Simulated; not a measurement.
Results of a calculation; reference values are marked as such.
All-electron atom: Og5+ in [Rn] 5f14 6d10 7s1 7p2 (not the ground configuration). Level of theory: non-relativistic Kohn-Sham, PBE, spin-polarised, spherical densities, point nucleus; open shells are filled with parallel spins first (spin-orbit coupling, left out, can overturn this in heavy ions); relativity is left out, which matters for an element this heavy (a radial shooting solver on a logarithmic mesh with Libxc functionals).

X-ray form factor f0, the Fourier transform of the density (f0(0) = 113):

sin(theta)/lambda (1/angstrom)  f0 (electrons)
0.05                                   111.950
0.1                                    109.018
0.15                                   104.748
0.2                                     99.761
0.25                                    94.554
0.3                                     89.431
0.4                                     79.961
0.5                                     71.799
0.6                                     64.957
0.8                                     54.327
1                                       46.172
1.25                                    38.420
1.5                                     32.948
2                                       25.364

Cost: the calculation behind this took 0.39 s of wall time on one thread (processor not recorded).
